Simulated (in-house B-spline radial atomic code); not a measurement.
Rn⁸⁺. Computed with a B-spline radial atomic code. Model: all-electron spherical atom, spin shells full or empty, radial basis limit, no spin-orbit coupling, Breit or QED, empty-state partial waves extrapolated as (l+1/2)^-4, RPA, G0W0 and static COHSEX of the highest shell as one setting changes (uncorrelated shells keep exact exchange).

Without the two-electron picture change, core correlation of heavy ions comes too large.

Given: element Rn; charge 8; filled core Xe; hamiltonian one-electron scalar X2C; mean-field start Hartree-Fock; highest l of empty states 9; nuclear rms radius 5.6915 fm; highest mean-field shell 5d.

Shell: 4f 7 7, 5d 5 5 (electrons up and down).

```csv
lowest nl shells left uncorrelated,RPA correlation energy (hartree),G0W0 level (eV),G0W0 minus most complete (meV),COHSEX level (eV),linearised minus solved G0W0 (meV)
0,-6.7803,-157.67,0,-160.55,0
1,-6.5205,-157.67,0.1,-160.55,0
2,-6.3034,-157.67,1.2,-160.55,0
3,?,?,?,?,?
4,-5.4793,-157.67,4.7,-160.55,0
5,-4.8644,-157.66,9.5,-160.55,0
6,-3.8411,-157.65,25,-160.51,0
7,-3.6576,-157.65,23,-160.51,0
8,?,?,?,?,?
9,-2.1937,-157.76,-88.9,-160.65,0
10,-0.9136,-157.49,181.6,-160.05,0
11,-0.78987,-157.51,157.1,-160.04,0
12,-0.44023,-158,-327.1,-160.48,-0.1
```

(1) What follows for lowest nl shells left uncorrelated = 3?

(2) What follows for lowest nl shells left uncorrelated = 8?

Results:

(1) RPA correlation energy -5.678 hartree; G0W0 level -157.67 eV; G0W0 minus most complete 3.2 meV; COHSEX level -160.55 eV; linearised minus solved G0W0 0 meV.

(2) RPA correlation energy -3.1112 hartree; G0W0 level -157.66 eV; G0W0 minus most complete 14 meV; COHSEX level -160.5 eV; linearised minus solved G0W0 0 meV.

Time and hardware: 13 timed runs behind this needed 1.2 to 4.8 s of wall time each (median 3 s), on one thread of Arm Neoverse V1. The hosts were shared with other jobs.
